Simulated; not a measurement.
Computed with an electronic-structure code on PBE0-D4/def2-TZVP structures; ΔE is electronic, products minus reactants. CCSD(T)/CBS adds triple-zeta CCSD(T) − MP2 to the extrapolated MP2 energy (def2 sets, frozen cores). One conformer a species, not always the lowest.

`CC(C)[SiH3]` + `N[SiH](N)Cl` → `N[SiH](Cl)N[SiH3]` + propane  (ligand exchange at the Si–C bond)

```
            species  SCS-MP2/def2-TZVPP energy (Eh)
      `CC(C)[SiH3]`                      -409.09687
      `N[SiH](N)Cl`                      -861.18515
`N[SiH](Cl)N[SiH3]`                     -1151.44515
              `CCC`                      -118.86367
```

**Question.** Work out ΔE.

**Answer.** ΔE = (-1151.44515) + (-118.86367) − (-409.09687) − (-861.18515) = -0.02680 Eh = -70.4 kJ/mol. CCSD(T)/CBS gives -66.3 kJ/mol.

Largest T1 diagnostic among the species: 0.010.

In def2-TZVPP, CCSD(T) changes the Hartree–Fock value by +12.7 kJ/mol (the triples alone add +1.6 kJ/mol) and MP2 changes it by +12.0 kJ/mol. From PBE to PBE0 (25 % exact exchange), in def2-TZVPP and without D4, ΔE moves by −3.6 kJ/mol.

Wall times of runs on species here (9 to 14 atoms): PBE0-D4/def2-TZVPP single point (4 runs), 2.3 to 5.5 s each; PBE0-D4/def2-TZVP vibrational analysis (3 runs), 1.7 to 2.5 min each. They ran on 2 to 4 threads of AMD EPYC 7B13 or AMD EPYC 7R43 (where recorded). Some hosts were shared, so the times are rough. The program was a development build.
